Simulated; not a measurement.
Ts, 117 electrons, occupied as [Rn] 5f14 6d10 7s2 7p5 (a chosen configuration; the ground configuration is not known).

Calculated with a radial shooting solver on a logarithmic mesh with Libxc functionals: Dirac Kohn-Sham, LB94 model potential, spin-unpolarised, spherical densities, finite nucleus; open shells fill j = l - 1/2 first; Fermi nuclear charge, rms radius 6.13 fm (estimated from 0.836 A^(1/3) + 0.57 fm).

Energy parts (Ry):
part                    energy
kinetic            162133.3714
electron-nucleus  -305169.8473
Hartree             37528.6474
(The LB94 potential has no energy functional, so no total or exchange-correlation energy is given.)

Orbitals (lengths in bohr, moments of r in powers of bohr; r(max) is where P^2 peaks):
orbital  occ.  eigenvalue (Ry)    r(max)
1s1/2       2        -15938.94  0.004627
2s1/2       2        -3315.586   0.03159
2p1/2       2        -3251.767   0.01969
2p3/2       4        -2213.070   0.03276
3s1/2       2        -899.0570   0.09187
3p1/2       2        -863.3773   0.08277
3p3/2       4        -610.4820    0.1078
3d3/2       4        -549.8307   0.08120
3d5/2       6        -509.3394   0.08717
4s1/2       2        -263.7311    0.2041
4p1/2       2        -245.3001    0.1976
4p3/2       4        -172.3863    0.2431
4d3/2       4        -142.5392    0.2293
4d5/2       6        -131.4014    0.2405
4f5/2       6        -92.48196    0.1952
4f7/2       8        -89.14988    0.2000
5s1/2       2        -72.32430    0.4035
5p1/2       2        -63.75114    0.4045
5p3/2       4        -42.00713    0.4894
5d3/2       4        -29.20622    0.5022
5d5/2       6        -26.26866    0.5248
6s1/2       2        -15.49242    0.7832
6p1/2       2        -12.13083    0.8118
5f5/2       6        -10.96596    0.5520
5f7/2       8        -10.28952    0.5636
6p3/2       4         -6.93491    0.9988
6d3/2       4         -2.85900     1.144
6d5/2       6         -2.38592     1.209
7s1/2       2         -2.10320     1.672
7p1/2       2         -1.24990     1.868
7p3/2       3         -0.64092     2.528

The highest occupied level is 7p3/2 at -8.720 eV. The electron density at the nucleus is 5.57e+07 e/bohr^3. The density falls to 0.001 e/bohr^3 at r = 4.76 bohr. Summed over all electrons, <r^2> = 93.03 bohr^2, which gives a Langevin (diamagnetic) susceptibility term of -73.7 x 10^-6 cm^3/mol.

Cost: the calculation behind this needed 3.8 s on one thread (processor not recorded).
